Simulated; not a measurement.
Polarisabilities and homonuclear dispersion coefficients (atomic units). Calculated with a radial shooting solver on a logarithmic mesh with Libxc functionals: scalar-relativistic Kohn-Sham, LDA (Slater exchange, VWN5 correlation), spin-polarised, spherical densities, finite nucleus; open shells are filled with parallel spins first (spin-orbit coupling, left out, can overturn this in heavy ions); Fermi nuclear charge, rms radius of each element as measured or else 0.836 A^(1/3) + 0.57 fm. Response by self-consistent Sternheimer equations with the Hartree and adiabatic LDA kernel, the relativistic mass of each level held fixed and spin-orbit coupling left out. For heavy and open-shell atoms this level of theory can miss by tens of per cent. "Uncoupled" leaves out the induced potential. Quadrupole and octupole values are given only where no p, d or f shell is open.

species       configuration  alpha1 (bohr^3)  alpha1, uncoupled  alpha2 (bohr^5)  alpha3 (bohr^7)     C6    C8  recommended alpha1
Ne2+           [He] 2s2 2p4           0.8723              1.085                -                -  1.108     -                   -
Fm+           [Rn] 5f12 7s1            45.11              74.06                -                -  386.2     -                   -
V              [Ar] 3d3 4s2            82.80              155.2                -                -  866.2     -           87 +/- 10
Bh+       [Rn] 5f14 6d4 7s2            31.19              60.60                -                -  337.0     -                   -
Db+       [Rn] 5f14 6d2 7s2            39.36              73.29                -                -  420.7     -                   -
Am+            [Rn] 5f7 7s1            56.28              104.4                -                -      -     -                   -
Hg+      [Xe] 4f14 5d10 6s1            18.25              32.92            95.09            904.9  138.5  3459                   -

Recommended values: Schwerdtfeger and Nagle, table of static dipole polarisabilities (2023 update), measured or computed.

Run times: 7 timed runs behind this took 0.98 to 3.8 s of wall time each (median 2.9 s), on one thread (processor not recorded).
